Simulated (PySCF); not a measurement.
**Spinor energies of Db⁶⁹⁺ (dubnium, charge +69)**

Start: [Kr]. Calculated with PySCF 2.14 in an even-tempered Gaussian basis (15 s from 14 bohr⁻², ratio 2.8; 14 p from 18 bohr⁻², ratio 2.8; 9 d from 32 bohr⁻², ratio 2.8; 4 f from 78 bohr⁻², ratio 3): generalised Hartree-Fock with the X2C-1e Hamiltonian and a Gaussian nucleus; spin-orbit coupling (SO) screened by Boettger's factors.

| spinor shell | electrons | ε, screened SO (eV) | weight of nominal j (screened SO) | rms radius, screened SO (bohr) |
| --- | --- | --- | --- | --- |
| 1s1/2 | 2 | -166226.8 | 1.000 | 0.0123 |
| 2s1/2 | 2 | -36567.9 | 1.000 | 0.0499 |
| 2p1/2 | 2 | -35569.0 | 1.000 | 0.0412 |
| 2p3/2 | 4 | -28000.4 | 1.000 | 0.0525 |
| 3s1/2 | 2 | -12817.3 | 1.000 | 0.127 |
| 3p1/2 | 2 | -12375.2 | 1.000 | 0.120 |
| 3p3/2 | 4 | -10486.7 | 1.000 | 0.141 |
| 3d3/2 | 4 | -9843.5 | 1.000 | 0.120 |
| 3d5/2 | 6 | -9490.6 | 1.000 | 0.125 |
| 4s1/2 | 2 | -6082.9 | 1.000 | 0.266 |
| 4p1/2 | 2 | -5889.9 | 1.000 | 0.257 |
| 4p3/2 | 4 | -5253.6 | 1.000 | 0.285 |

```tsv
quantity	screened SO
E (hartree)	-35388.72236
M_J	0
⟨J²⟩	0.000
⟨L²⟩	0.409
⟨S²⟩	0.409
```

Breit and QED terms are absent; they matter most for the inner s and p1/2 levels.

Densities and radii are taken from the X2C orbitals without a picture-change correction, which distorts them close to the nucleus.
